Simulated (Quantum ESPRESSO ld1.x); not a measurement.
The numbers below are computed, except where a source is named.
Task: Coherent X-ray form factor from a spherical all-electron density. Level of theory: Dirac Kohn-Sham, revPBE, spin-unpolarised, spherical densities, point nucleus (ld1.x of Quantum ESPRESSO 7.5).

sin(theta)/lambda (1/angstrom),f0 (electrons)
0.05,91.229
0.1,89.030
0.15,85.705
0.2,81.660
0.25,77.298
0.3,72.946
0.4,65.013
0.5,58.445
0.6,53.026
0.8,44.448
1,37.902
1.25,31.615
1.5,26.614
2,19.341

The species is in the configuration that NIST lists as its ground one. Which atom or ion scatters so?

Result: The berkelium ion Bk5+, [Rn] 5f6. Extrapolating in s^2 from the first two rows gives f0(0) = 92.0, near the electron count 92; among species with that count, the fall with angle is slower the higher Z, and the table is that of Z = 97; from so few rows the species is fixed only to a neighbour or two.

Time and hardware: the calculation behind this took 1.1 s of wall time on one thread (processor not recorded).
